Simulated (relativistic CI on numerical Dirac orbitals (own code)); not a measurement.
# What each ingredient does to the levels of Og LX

Base calculation: Dirac-Coulomb-Breit CI, orbitals from a KLI potential per configuration, model QED (radiative potential, 1s self-energy scaled to tabulated hydrogen-like ionisation energies up to Z = 110 and extrapolated), unscaled Slater integrals.

CI space (outside the closed core [Ar] 3d10): 4s²4p⁶4d¹⁰4f¹³, 4s²4p⁶4d⁹4f¹⁴, 4s²4p⁶4d¹⁰4f¹²5s, 4s²4p⁶4d¹⁰4f¹¹5s², 4s²4p⁵4d¹⁰4f¹⁴, 4s²4p⁶4d¹⁰4f¹²5p, 4s²4p⁶4d¹⁰4f¹¹5s5p, 4s²4p⁶4d⁹4f¹³5s, 4s²4p⁶4d⁹4f¹²5s², 4s²4p⁶4d¹⁰4f¹²5d, 4s²4p⁶4d⁸4f¹⁴5s, 4s²4p⁶4d¹⁰4f¹¹5s5d, 4s²4p⁶4d¹⁰4f¹¹5p², 4s4p⁶4d¹⁰4f¹⁴, 4s²4p⁶4d⁹4f¹²5s5p, 4s²4p⁶4d⁹4f¹³5p, 4s²4p⁶4d¹⁰4f¹²5f, 4s²4p⁶4d⁸4f¹⁴5p, 4s²4p⁶4d¹⁰4f¹¹5p5d, 4s²4p⁶4d⁸4f¹³5s², 4s²4p⁶4d¹⁰4f¹²6s, 4s²4p⁶4d¹⁰4f¹²5g, 4s²4p⁶4d⁹4f¹²5p², 4s²4p⁵4d¹⁰4f¹²5s², 4s²4p⁶4d⁸4f¹⁴5d, 4s²4p⁶4d⁹4f¹³5d, 4s²4p⁶4d¹⁰4f¹¹5d², 4s²4p⁵4d⁹4f¹⁴5s, 4s²4p⁶4d¹⁰4f¹²6p, 4s²4p⁵4d¹⁰4f¹³5s, 4s²4p⁶4d¹⁰4f¹²6d, 4s²4p⁶4d⁹4f¹³6s, 4s²4p⁶4d¹⁰4f¹²7s, 4p⁶4d¹⁰4f¹⁴5s. Levels of other configurations are missing.

The lowest level and the first level of each name with at least 55 % of one term (blank where a level has no safe partner in the second run):

```tsv
Level	Base (eV)	Shift (eV)
4s²4p⁶4d¹⁰4f¹³ ²F°7/2	0.00	0.00
4s²4p⁶4d¹⁰4f¹³ ²F°5/2	51.11	-0.03
4s²4p⁶4d¹⁰4f¹²5s ⁴H13/2	475.08	+0.12
4s²4p⁶4d¹⁰4f¹²5s ²H11/2	477.65	+0.27
4s²4p⁶4d¹⁰4f¹²5s ⁴F9/2	477.74	+0.38
4s²4p⁶4d¹⁰4f¹²5s ⁴H11/2	526.13	+0.11
4s²4p⁶4d¹⁰4f¹²5s ⁴H9/2	526.20	+0.28
4s²4p⁶4d¹⁰4f¹²5s ⁴F7/2	528.65	+0.42
4s²4p⁶4d¹⁰4f¹²5s ⁴F5/2	530.40	+0.44
4s²4p⁶4d¹⁰4f¹²5s ²I13/2	539.39	+0.15
4s²4p⁶4d¹⁰4f¹²5s ²I11/2	539.66	+0.34
4s²4p⁶4d¹⁰4f¹²5s ⁴P3/2	543.27	+0.70
4s²4p⁶4d¹⁰4f¹²5s ²P1/2	545.01	+0.71
4s²4p⁶4d¹⁰4f¹²5s ⁴H7/2	578.11	+0.36
4s²4p⁶4d⁹4f¹⁴ ²D5/2	581.90	+1.01
4s²4p⁶4d¹⁰4f¹²5p ²P°1/2	628.85	
4s²4p⁶4d¹⁰4f¹²5p ²K°13/2	665.49	
4s²4p⁶4d¹⁰4f¹²5p ²H°11/2	666.68	
4s²4p⁶4d⁹4f¹⁴ ²D3/2	751.34	+1.25
4s²4p⁶4d¹⁰4f¹¹5s² ⁴I°15/2	965.87	
4s²4p⁶4d¹⁰4f¹¹5s² ²D°5/2	985.25	
4s²4p⁶4d¹⁰4f¹¹5s² ⁴I°13/2	1015.43
```

At this charge energies of transitions that change n are usually good to better than 1 %, and those within a shell (Δn = 0) to a few per cent.

**Question.** One thing was changed in a second run, which moved the levels as shown. Which?
A. only the first 3 configurations
B. Breit term removed
C. QED terms removed

**Answer.** A. Only the first 3 configurations. With fewer configurations the levels that remain lose their mixing partners.

LS names give the leading component of a level, which can be under half, so a name can repeat, a term be missing and a line seem to break the LS rules.

Of two timed runs behind this, the shorter took 0.17 s of wall time and the longer 17 s, on one thread (processor not recorded).
